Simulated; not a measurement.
Reactions of BClH$_{7}$NSi$_{2}$, SMILES `BN([SiH3])[SiH2]Cl`.

Program: an electronic-structure code. Geometries: PBE0-D4/def2-TZVP. ΔE: electronic, gas phase. CCSD(T)/CBS is the MP2 limit (def2-TZVPP, def2-QZVPP) plus CCSD(T) − MP2 in def2-TZVPP, frozen cores. This one scheme is used for every species. For Br outer-core shells are correlated without core-valence functions, which leaves a few kJ/mol of doubt a bond. Scalar relativity is left out up to krypton. Each species was taken in one conformer, which may not be the lowest. Close contacts that the SMILES don't draw, and that count in the energies: H···Al 1.92 Å in `B[S][Al]([F])[F]`.

(1) Order these by ΔE at CCSD(T)/CBS, lowest first. (Best estimate.)
A. `BN([SiH3])[SiH2]Cl` + `O[Si]Br` → `[SiH3]O[Si]Br` + `BN[SiH2]Cl`
B. `BN([SiH3])[SiH2]Cl` + `[F][Al]([F])[SH]` → `B[S][Al]([F])[F]` + `[SiH3]N[SiH2]Cl`
C. `BN([SiH3])[SiH2]Cl` + `[OH][AlH2]` → `[AlH2][O][SiH3]` + `BN[SiH2]Cl`
D. `BN([SiH3])[SiH2]Cl` + `CO[SiH](F)S` → `CO[SiH](F)S[SiH2]Cl` + `BN[SiH3]`
E. `BN([SiH3])[SiH2]Cl` + `BNC` → `BN(C)[SiH2]Cl` + `BN[SiH3]`
F. `BN([SiH3])[SiH2]Cl` + `BC=C` → `BC(B)=C` + `[SiH3]N[SiH2]Cl`

Largest T1 diagnostic: 0.015, for `B[S][Al]([F])[F]`.

Answers

(1) C (-65.8 kJ/mol), A (-57.1 kJ/mol), D (-16.0 kJ/mol), E (+4.6 kJ/mol), B (+24.2 kJ/mol), F (+107.3 kJ/mol).

Wall times of runs on species here: PBE0-D4/def2-TZVP vibrational analysis (15 runs), 22 s to 3.1 min each. They ran on 2 to 4 threads of various AMD EPYC, Arm Neoverse and Intel Xeon processors (where recorded). Some shared hosts; development build.
